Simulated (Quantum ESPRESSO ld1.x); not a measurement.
The numbers below are computed, except where a source is named.
F4+, 5 electrons, occupied as [He] 2s2 2p(up 1, down 0) (the NIST ground configuration). Level of theory: scalar-relativistic Kohn-Sham, LDA (Slater exchange, Perdew-Wang correlation), spin-polarised, spherical densities, point nucleus (ld1.x of Quantum ESPRESSO 7.5).

Normalised radial functions P(r) = r R(r), r in bohr:

```
   r/bohr * 1s up, o 2s down (the largest magnitude, 2.14, reaches the edge; | marks zero, & curves that meet)
  0.01231                             | o    *
  0.01366                             | o     *
  0.01504                             | o      *
  0.01669                             |  o     *
  0.01837                             |  o      *
  0.02022                             |  o       *
  0.02243                             |  o        *
  0.02469                             |   o        *
   0.0274                             |   o         *
  0.03016                             |   o          *
   0.0332                             |   o           *
  0.03684                             |    o           *
  0.04055                             |    o            *
  0.04499                             |    o              *
  0.04953                             |     o              *
  0.05452                             |     o               *
  0.06049                             |     o                *
  0.06659                             |     o                 *
  0.07389                             |      o                 *
  0.08133                             |      o                  *
  0.09025                             |      o                  *
  0.09934                             |      o                   *
   0.1093                             |      o                   *
   0.1213                             |     o                    *
   0.1336                             |     o                    *
   0.1482                             |    o                    *
   0.1631                             |    o                   *
   0.1796                             |   o                   *
   0.1992                             |  o                   *
   0.2193                             |o                   *
   0.2434                             o                  *
   0.2679                           o |                *
   0.2972                          o  |              *
   0.3272                        o    |            *
   0.3602                      o      |          *
   0.3996                    o        |        *
   0.4399                   o         |      *
   0.4881                 o           |    *
   0.5373                o            |   *
   0.5914               o             |  *
   0.6562               o             | *
   0.7224               o             |*
   0.8015               o             |*
   0.8823                o            *
   0.9712                 o           *
    1.078                  o          *
    1.186                    o        *
    1.316                     o       *
    1.449                       o     *
    1.608                        o    *
     1.77                          o  *
    1.948                           o *
    2.161                            o*
    2.379                            o*
     2.64                             &
    2.906                             &
```

1s up: eigenvalue -773.12 eV, 0 radial nodes, <r> = 0.177 bohr, 90 % of the charge inside 0.316 bohr. 2s down: eigenvalue -114.35 eV, 1 radial node at r = 0.241 bohr, <r> = 0.847 bohr, 90 % of the charge inside 1.31 bohr.

The run behind this took 0.86 s (wall time) on one thread (processor not recorded).
